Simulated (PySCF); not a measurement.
C3H8N (SMILES CC(C)[NH]), doublet, geometry from GFN2-xTB, atoms displaced at random by about 0.03 Å a coordinate.

Here is a job for PySCF.
```python
from pyscf import gto, scf, dft

mol = gto.Mole()
mol.atom = '''
    C    -1.027303    0.807196    0.499992
    C    -0.041570   -0.016092   -0.344811
    C     1.342316    0.324646    0.028202
    N    -0.180122   -1.402317   -0.316991
    H    -0.960029    1.829737    0.293234
    H    -1.018243    0.516391    1.554139
    H    -2.118021    0.643584    0.135523
    H    -0.084797    0.305099   -1.411203
    H     1.612556    1.424414   -0.142845
    H     1.539706    0.175778    1.139236
    H     2.055838   -0.288505   -0.499481
    H    -1.211423   -1.645813   -0.040287
'''
mol.basis = '6-31g'
mol.charge = 0
mol.spin = 1
mol.verbose = 4
mol.build()

mf = dft.UKS(mol)
mf.xc = 'pbe'
mf.kernel()
g = mf.nuc_grad_method()
grad = g.kernel()
```

### Question
What HOMO energy does PBE/6-31G, gradient in PySCF give?

### Answer
-5.42 eV

### Question
Estimate the number of basis functions that PBE/6-31G, gradient returns for this input.

### Answer
52

### Question
Give the total energy at the level PBE/6-31G, gradient.

### Answer
-347.028449 Ry

### Question
What is the computed dipole moment (PBE/6-31G, gradient)?

### Answer
2.02 D

### Question
What is the computed <S^2> (PBE/6-31G, gradient)?

### Answer
0.752

### Question
Estimate the nuclear repulsion energy that PBE/6-31G, gradient returns for this input.

### Answer
127.8929 Eh

These values belong to the state on which the SCF converged, which isn't shown to be the lowest.
